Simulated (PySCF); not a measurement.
H3O4S (SMILES O=S(O)(O)=[OH+]), charge +1, singlet, at a GFN2-xTB geometry.

PySCF was given this input:
```python
from pyscf import gto, scf, cc

mol = gto.Mole()
mol.atom = '''
    O     0.077479   -1.166885   -0.937474
    S     0.005136   -0.077356   -0.062148
    O    -1.375528    0.544455    0.077225
    O     0.888487    1.103849   -0.431946
    O     0.402788   -0.379413    1.374147
    H    -1.934777    0.664856   -0.698823
    H     1.784693    0.957702   -0.755930
    H     0.122088   -1.200906    1.793508
'''
mol.basis = 'sto-3g'
mol.charge = 1
mol.spin = 0
mol.verbose = 4
mol.cart = True
mol.build()

mf = scf.RHF(mol)
mf.kernel()

mycc = cc.CCSD(mf)
mycc.kernel()
et = mycc.ccsd_t()
print('E(CCSD(T)) = %.10f' % (mycc.e_tot + et))
```

What is the computed SCF-reference HOMO energy (CCSD(T)/STO-3G run with PySCF)?

-16.76 eV

Predict the number of basis functions from CCSD(T)/STO-3G.

32

Give the SCF-reference Mulliken (on the basis functions themselves) charges in atom order at the level CCSD(T)/STO-3G.

O1 -0.48, S2 1.68, O3 -0.40, O4 -0.40, O5 -0.40, H6 0.33, H7 0.33, H8 0.33

What is the computed coupled-cluster correlation energy (without the perturbative part) (CCSD(T)/STO-3G)?

-0.2297 Eh
